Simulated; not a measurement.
Values are calculated unless marked as measured or tabulated.
Code: a radial shooting solver on a logarithmic mesh with Libxc functionals. Model: scalar-relativistic Kohn-Sham, r2SCAN, spin-polarised, spherical densities, finite nucleus; open shells are filled with parallel spins first (spin-orbit coupling, left out, can overturn this in heavy ions); meta-GGA in the generalised Kohn-Sham scheme; Fermi nuclear charge, rms radius of each element as measured or else 0.836 A^(1/3) + 0.57 fm. Each species is in its NIST ground configuration. Rank Rf3+, Sg3+, Hs3+, Bh3+, Db3+ by radius at which the density is 0.001 e/bohr^3 (bohr), largest first.

Answer. Rf3+ 3.81, Hs3+ 3.73, Sg3+ 3.60, Bh3+ 3.60, Db3+ 3.57.

Time and hardware: 10 timed runs behind this needed 0.31 to 0.36 s of wall time each (median 0.34 s), on one thread (processor not recorded).
